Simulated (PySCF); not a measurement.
Bonding in `C=C(OC)[C+](C)CC`

Species: C7H13O (charge +1).
Atom-mapped SMILES: `[CH2:1]=[C:2]([O:3][CH3:4])[C+:5]([CH3:6])[CH2:7][CH3:8]` (hydrogens: H9, H10 on C1; H11, H12, H13 on C4; H14, H15, H16 on C6; H17, H18 on C7; H19, H20, H21 on C8)

Geometry (PBE0-D3(BJ)/def2-SVP, Å), atoms numbered from 1 in this order:
```xyz
21
C7H13O angstrom
C     -1.433   -1.941    0.730
C     -0.985   -0.739    0.267
O     -1.750    0.309   -0.032
C     -3.155    0.219    0.133
C      0.420   -0.501    0.031
C      1.471   -1.478    0.313
C      0.784    0.806   -0.520
C      2.236    1.120   -0.797
H     -0.743   -2.753    0.952
H     -2.494   -2.138    0.891
H     -3.577   -0.568   -0.514
H     -3.561    1.191   -0.167
H     -3.416    0.023    1.185
H      2.055   -1.643   -0.611
H      1.146   -2.436    0.725
H      2.201   -1.008    0.999
H      0.300    1.549    0.152
H      0.134    0.940   -1.413
H      2.322    2.137   -1.202
H      2.851    1.079    0.114
H      2.674    0.436   -1.539
```

Bond orders from the PBE0/pcSseg-1 density (PySCF). The structure is a single PBE0-D3(BJ)/def2-SVP conformer in the gas phase; no vibrational or solvent corrections.

(1) How far do the computed orders between heavy atoms stray from the drawn ones?

(2) Give the Mayer order of every bond, beside its length.

Results:

(1) The largest departure is 0.372, at C1–C2 (drawn double, 1.628). Drawn single, order above 1.12: C5–C6 (1.171) and C5–C7 (1.129). Drawn single, order below 0.88: O3–C4 (0.855). Drawn double or triple, more than 0.30 short of the drawn order: C1–C2 (1.628). The SMILES, with its formal charges, is one Lewis structure only.

(2) 
```json
{"bond": "C1–C2", "drawn as": "double", "length (Å)": "1.364", "Mayer order": "1.628"}
{"bond": "C2–O3", "drawn as": "single", "length (Å)": "1.331", "Mayer order": "1.106"}
{"bond": "O3–C4", "drawn as": "single", "length (Å)": "1.417", "Mayer order": "0.855"}
{"bond": "C2–C5", "drawn as": "single", "length (Å)": "1.445", "Mayer order": "1.108"}
{"bond": "C5–C6", "drawn as": "single", "length (Å)": "1.462", "Mayer order": "1.171"}
{"bond": "C5–C7", "drawn as": "single", "length (Å)": "1.464", "Mayer order": "1.129"}
{"bond": "C7–C8", "drawn as": "single", "length (Å)": "1.512", "Mayer order": "1.076"}
{"bond": "C1–H9", "drawn as": "single", "length (Å)": "1.088", "Mayer order": "0.925"}
{"bond": "C1–H10", "drawn as": "single", "length (Å)": "1.092", "Mayer order": "0.908"}
{"bond": "C4–H11", "drawn as": "single", "length (Å)": "1.102", "Mayer order": "0.951"}
{"bond": "C4–H12", "drawn as": "single", "length (Å)": "1.095", "Mayer order": "0.961"}
{"bond": "C4–H13", "drawn as": "single", "length (Å)": "1.102", "Mayer order": "0.951"}
{"bond": "C6–H14", "drawn as": "single", "length (Å)": "1.106", "Mayer order": "0.883"}
{"bond": "C6–H15", "drawn as": "single", "length (Å)": "1.092", "Mayer order": "0.927"}
{"bond": "C6–H16", "drawn as": "single", "length (Å)": "1.106", "Mayer order": "0.882"}
{"bond": "C7–H17", "drawn as": "single", "length (Å)": "1.113", "Mayer order": "0.855"}
{"bond": "C7–H18", "drawn as": "single", "length (Å)": "1.112", "Mayer order": "0.858"}
{"bond": "C8–H19", "drawn as": "single", "length (Å)": "1.098", "Mayer order": "0.942"}
{"bond": "C8–H20", "drawn as": "single", "length (Å)": "1.100", "Mayer order": "0.948"}
{"bond": "C8–H21", "drawn as": "single", "length (Å)": "1.100", "Mayer order": "0.948"}
```

Bonds between the same two heavy elements. C–C: lowest C7–C8 (1.076, 1.512 Å), highest C1–C2 (1.628, 1.364 Å); in 2 of the 10 pairs the longer bond (by over 0.003 Å) has the higher order (by 0.02 or more). C–O: lowest O3–C4 (0.855, 1.417 Å), highest C2–O3 (1.106, 1.331 Å).

Task: Sum the orders of all bonds at each heavy atom with more than one neighbour and set the sums beside the valence in the SMILES.

Result: C1 3.461 (drawn 4), C2 3.842 (drawn 4), O3 1.961 (drawn 2), C4 3.718 (drawn 4), C5 3.408 (drawn 3), C6 3.863 (drawn 4), C7 3.918 (drawn 4), C8 3.914 (drawn 4). Orders between atoms that aren't bonded are not in these sums.

For a closed shell the Mayer order of atoms A and B is Σ (PS)μν (PS)νμ over the basis functions μ on A and ν on B, with P the density and S the overlap matrix.

Cost: the PBE0/pcSseg-1 NMR shielding run behind this (21 atoms in its input) took 31 s of wall time on one thread (processor not recorded).
